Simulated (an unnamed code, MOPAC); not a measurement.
Species: H$_{2}$BO$_{2}$ (charge +1, singlet). SMILES of the parent species: O[B]O
Geometry: optimised at B3LYP-D3(BJ)/def2-TZVP (unnamed code).

Unscaled harmonic wavenumbers (cm⁻¹) in rising order, each level at its own minimum reached from this structure; the order of modes can differ between levels, and a negative number is imaginary. B3LYP-D3(BJ)/def2-TZVP (unnamed code): 302, 431, 433, 610, 628, 1083, 2085, 3746, 3768.

AM1 (MOPAC): 351, 415, 447, 1089, 1110, 1152, 2090, 3186, 3204. Zero-point energy 18.6 against 18.7 kcal/mol; where all levels lie over 400 cm⁻¹, the wavenumbers are on average 1.164 times those of B3LYP-D3(BJ)/def2-TZVP.

B3LYP/6-31G* (unnamed code): 317, 423, 429, 595, 613, 1084, 2105, 3730, 3751. Zero-point energy 18.7 against 18.7 kcal/mol; where all levels lie over 400 cm⁻¹, the wavenumbers are on average 0.991 times those of B3LYP-D3(BJ)/def2-TZVP.
